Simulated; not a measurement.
```yaml
crystal:
  periodic: [false, false, false]
  atoms:
    - {symbol: O, position_ang: [-0.378548, 1.507076, 0.633713]}
    - {symbol: C, position_ang: [0.314115, 0.541517, -0.112340]}
    - {symbol: C, position_ang: [0.334332, -0.915717, 0.475471]}
    - {symbol: B, position_ang: [-0.374503, -0.618589, -0.822790]}
    - {symbol: F, position_ang: [-1.230222, -1.021003, -1.729167]}
    - {symbol: H, position_ang: [-0.886289, 2.051800, 0.027454]}
    - {symbol: H, position_ang: [1.314362, 0.851687, -0.421346]}
    - {symbol: H, position_ang: [-0.320229, -1.082530, 1.331789]}
    - {symbol: H, position_ang: [1.315382, -1.360443, 0.600018]}
basis:
  gaussian: {orbitals: cc-pVTZ-DK}
hamiltonian: {xc: {name: HF}}
correlation: {active_space: {window: {electrons: 2, orbitals: 1}}}
```

```sh
$ dft run in.yaml --threads 2 --pin off --events-out ev --progress --plain --max-ram 4352MiB
```

Shortened log:

```
Functional definition: HF
1211 factors; integrals over basis functions are off by at most 1.0e-3 eV
mean field evaluation 1: about -7542.2745 eV, gradient 4.0e1 eV
mean field evaluation 2: about -7542.5119 eV, gradient 4.0e1 eV
mean field evaluation 4: about -7545.9881 eV, gradient 4.1e0 eV
mean field evaluation 8: about -7546.0480 eV, gradient 2.9e-1 eV
mean field -7546.04843232 eV, -277.3121649924 hartree, gradient 1.8e-6 eV, S^2 0.000000; 0 other end points of the search recorded, 0 dependent functions left out
reference -7546.04843232 eV, -277.3121649924 hartree; 19, 19 occupied and 187, 187 virtual orbitals, 1211 factors
state -7546.04843232 eV, -277.3121649924 hartree
Total energy: -7546.04843232 eV, -277.3121649924 hartree
Relativity: scalar
```

Hardware: 2 threads of an Arm Neoverse V1 on a shared host. Wall time 5.5 s, peak host memory 0.45 GiB.
